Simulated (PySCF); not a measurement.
Bonds: Ga1-Te2, Ga1-C11, Ga1-C18, Ga1-C25, Te2-C3, Te2-C4, C11-C12, C18-C19, C25-C26. C3 carries H5, H6, H7; C4 carries H8, H9, H10; C11 carries H13, H14; C12 carries H15, H16, H17; C18 carries H20, H21; C19 carries H22, H23, H24; C25 carries H27, H28; C26 carries H29, H30, H31.

Geometry: PBE0-D3(BJ)/def2-SVP; GIAO shifts from PySCF 2.14, gas phase, scalar relativity only through the core potential, averaged over equivalent atoms.

At PBE0/pcSseg-1 (pcSseg-2 on Ga, def2-TZVP on Te) (354 basis functions):
```tsv
atoms	δ (ppm)
Ga1	495.7
C12/C19/C26	15.1
C3/C4	4.6
C11/C18/C25	4.5
H5/H6/H7/H8/H9/H10	1.48
H15/H16/H17/H22/H23/H24/H29/H30/H31	1.11
H13/H14/H20/H21/H27/H28	0.28
```

Shifts are taken against calculated references (same method and geometry level): $^{71}$Ga (1817.03 ppm) vs [Ga(H2O)6]3+; $^{13}$C (184.41 ppm) and $^{1}$H (31.27 ppm) vs TMS.

Problem. What do these become at PBE/pcSseg-1 (pcSseg-2 on Ga, def2-TZVP on Te)?

Solution. 
| atoms | δ at PBE/pcSseg-1 (pcSseg-2 on Ga, def2-TZVP on Te) | change |
| --- | --- | --- |
| Ga1 | 503.6 | +7.9 |
| C12/C19/C26 | 16.0 | +0.9 |
| C3/C4 | 5.9 | +1.3 |
| C11/C18/C25 | 7.6 | +3.1 |
| H5/H6/H7/H8/H9/H10 | 1.51 | +0.03 |
| H15/H16/H17/H22/H23/H24/H29/H30/H31 | 1.19 | +0.08 |
| H13/H14/H20/H21/H27/H28 | 0.48 | +0.20 |

Chemical shifts δ = σref − σ; $^{71}$Ga (1747.17 ppm) vs [Ga(H2O)6]3+; TMS for $^{13}$C (180.03 ppm), $^{1}$H (31.20 ppm), all at this level.

The largest change is at Ga1 (Ga bonded to 3 C, Te). Cost: 354 basis functions. The order of the carbon signals changes between the two levels.

Te is described by an effective core potential, so it has no shielding of its own here; spin–orbit effects on the atoms bonded to it, which can be large, are absent, and the values of these neighbours are rough. Relativistic effects, spin–orbit coupling among them, are left out; they matter for Ga and for the light atoms bonded to it.

Cost: of two timed runs behind this (inputs of 31 atoms), the shorter needed 65 s of wall time and the longer 70 s, on 2 threads of AMD EPYC 9R45. The hosts were shared with other jobs.
